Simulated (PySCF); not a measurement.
**Two-component Hartree-Fock for Ra⁵⁶⁺ (radium, charge +56)**

Start: [Ar] 3d10 4s2 4p2; 4p1/2 filled at m_j = -1/2, +1/2. Calculated with PySCF 2.14 in an even-tempered Gaussian basis (16 s from 9.2 bohr⁻², ratio 2.8; 14 p from 12 bohr⁻², ratio 2.8; 8 d from 21 bohr⁻², ratio 2.8; 4 f from 50 bohr⁻², ratio 3): generalised Hartree-Fock with the X2C-1e Hamiltonian and a Gaussian nucleus; one run each with spin-orbit coupling (SO) switched off, then screened by Boettger's factors.

```csv
spinor shell,electrons,"ε, spin-free (eV)","ε, screened SO (eV)",weight of nominal j (screened SO),"rms radius, screened SO (bohr)"
1s1/2,2,-107802.4,-107733.0,1.000,0.0163
2s1/2,2,-22588.9,-22563.1,1.000,0.0660
2p1/2,2,-19578.5,-21834.0,1.000,0.0554
2p3/2,4,-19578.5,-18738.7,1.000,0.0645
3s1/2,2,-7921.4,-7909.7,1.000,0.167
3p1/2,2,-7054.6,-7593.1,1.000,0.158
3d3/2,4,-6267.8,-6354.1,1.000,0.151
3d5/2,6,-6267.8,-6197.2,1.000,0.155
4s1/2,2,-3797.2,-3793.2,1.000,0.346
4p1/2,2,-3506.0,-3673.2,1.000,0.334
```

**Question.** Where does 3p3/2 lie, and what is the 3p spin-orbit splitting (screened SO)?

**Answer.** At -6843.3 eV, 749.79 eV above 3p1/2.

```json
{"quantity": "E (hartree)", "spin-free": "-22444.19784", "screened SO": "-22515.85210"}
{"quantity": "M_J", "spin-free": "0", "screened SO": "0"}
{"quantity": "⟨J²⟩", "spin-free": "2.001", "screened SO": "0.000"}
{"quantity": "⟨L²⟩", "spin-free": "2.000", "screened SO": "1.422"}
{"quantity": "⟨S²⟩", "spin-free": "2.000", "screened SO": "1.422"}
```

Breit and QED terms are absent; they matter most for the inner s and p1/2 levels.

Densities and radii are taken from the X2C orbitals without a picture-change correction, which distorts them close to the nucleus.

Without spin-orbit coupling the j labels of p, d and f shells carry no meaning; the spin-free column gives the mean over the occupied spinors of each nl shell.

Run times: of two timed runs behind this, the shorter took 4.6 s of wall time and the longer 10 s, on one thread of Intel Xeon 6975P-C. The hosts were shared with other jobs, which can slow a run. Work shared with other runs, such as the integrals, isn't counted.
